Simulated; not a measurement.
Reactions of AlH$_{5}$OS$_{2}$Si (`[SiH3][O][Al]([SH])[SH]`).

Calculated with an electronic-structure code (gas phase, PBE0-D4/def2-TZVP geometries, no zero-point term in ΔE). CCSD(T)/CBS is the MP2 limit (def2-TZVPP, def2-QZVPP) plus CCSD(T) − MP2 in def2-TZVPP, frozen cores. This one scheme is used for every species. def2 core potentials past Kr. For In, Mg outer-core shells are correlated without core-valence functions, which leaves a few kJ/mol of doubt a bond. One conformer a species, not always the lowest.

Q: Order these by ΔE at CCSD(T)/CBS, lowest first. (An estimate is asked.)
A. `[SiH3][O][Al]([SH])[SH]` + `[OH][Mg][Cl]` → `[SiH3][O][Mg][Cl]` + `[OH][Al]([SH])[SH]`
B. `[SiH3][O][Al]([SH])[SH]` + `N=CS` → `[SiH3]/N=C\S` + `[OH][Al]([SH])[SH]`
C. `[SiH3][O][Al]([SH])[SH]` + `CCSS` → `CCSS[SiH3]` + `[OH][Al]([SH])[SH]`
D. `[SiH3][O][Al]([SH])[SH]` + `F[SiH2]Cl` → `[SH][Al]([SH])[Cl]` + `F[SiH2]O[SiH3]`
E. `[SiH3][O][Al]([SH])[SH]` + `O[SiH2][AlH2]` → `[AlH2][SiH2]O[SiH3]` + `[OH][Al]([SH])[SH]`
F. `[SiH3][O][Al]([SH])[SH]` + `Cl[SiH](Cl)Cl` → `[SH][AlH][SH]` + `[SiH3]O[Si](Cl)(Cl)Cl`
G. `[SiH3][O][Al]([SH])[SH]` + `[F][In]([F])[O][SiH3]` → `[F][Al]([SH])[SH]` + `[F][In]([O][SiH3])[O][SiH3]`
H. `[SiH3][O][Al]([SH])[SH]` + `CSCS` → `[SiH3]CSCS` + `[OH][Al]([SH])[SH]`

A: D (-7.4 kcal/mol), G (-4.7 kcal/mol), A (-2.7 kcal/mol), E (+1.7 kcal/mol), F (+7.4 kcal/mol), C (+12.2 kcal/mol), B (+17.4 kcal/mol), H (+29.3 kcal/mol).

Largest T1 diagnostic: 0.017, for `[F][In]([F])[O][SiH3]`.

Wall-clock times of runs on species here (4 to 13 atoms): PBE0-D4/def2-TZVPP single point (21 runs), 0.65 to 12 s each on 2 to 4 threads, plus one NVIDIA H100 GPU for 2 of the runs; PBE0-D4/def2-TZVP vibrational analysis (17 runs), 8.5 s to 9.5 min each on 2 to 4 threads. They ran on various AMD EPYC, Arm Neoverse and Intel Xeon processors (where recorded). Some hosts and some GPUs were shared with other jobs. The program was a development build.
